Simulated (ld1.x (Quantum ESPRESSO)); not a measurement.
# W: PAW pseudisation with LDA (PZ), scalar-relativistic reference atom.

tungsten, PAW, made with ld1.x (Quantum ESPRESSO) 7.5 (LDA (PZ), scalar-relativistic). Core [Xe], reference 4f14 5d4 6s1.5 6p0 (charge +0.5). Waves: 6s (bound): rcut 2.45, rcutus 3.15 bohr; 6s channel at 1.75 Ry: rcut 2.45, rcutus 3.15 bohr; 6p (bound, empty): rcut 3.30, rcutus 4.10 bohr; 6p channel at 3.85 Ry: rcut 3.30, rcutus 4.10 bohr; 5d (bound): rcut 1.15, rcutus 1.45 bohr; 5d channel at 0.35 Ry: rcut 1.15, rcutus 1.45 bohr; 4f (bound): rcut 0.85, rcutus 1.05 bohr; 4f channel at -1.85 Ry: rcut 0.85, rcutus 1.05 bohr. Local part: all-electron potential smoothed inside 3.05 bohr (lloc = -2). Core correction: Bessel-smoothed model core, default radius (core density twice the valence density). Augmentation charge: PSQ, radius 0.85 bohr.

All-electron outer shells of the reference configuration (LDA (PZ), scalar-relativistic, ld1.x):

```csv
shell,level (eV),outermost node (bohr),outermost maximum (bohr)
5s,-82.93,0.53,0.96
5p,-47.03,0.57,1.09
4f,-37.10,–,0.43
6s,-9.10,1.28,2.61
5d,-8.21,0.63,1.49
6p,-4.12,1.53,3.48
```

(1) Estimate the cutoffs (Ry, on a coarse ladder) from which the occupation-weighted sum of valence levels, in a spherical-Bessel basis at the reference potential, stays within 10 and 1 mRy of its value at 400 Ry.

(2) What does a ghost test show?

(3) Is the overlap operator S = 1 + Σ q|β⟩⟨β| positive definite (Bessel basis up to 400 Ry)?

(4) Which valence shell sets the plane-wave cutoff?

(5) Tests: 4f14 5d4 6s2 6p0; 4f14 5d4 6s1 6p0; 4f14 5d4 6s0 6p0; 4f13 5d5 6s2 6p0; 4f13 5d4 6s2 6p0; 4f13 5d5 6s1 6p0; 4f14 5d3 6s0 6p0. Which has the largest error in its energy relative to the reference configuration, and how large is it?

Results:

(1) 200 Ry and 300 Ry.

(2) No extra level below or beside the all-electron valence levels (s, p, d, f tested).

(3) Yes: its lowest eigenvalue is 0.23 (p channel).

(4) 4f: its level needs 200 Ry to come within 1 mRy, against 45 Ry for 5d.

(5) 4f13 5d4 6s2 6p0, with -2032 meV (all-electron minus pseudo) on +39.35 eV.

The calculation behind this took 2.5 s on one thread (processor not recorded).
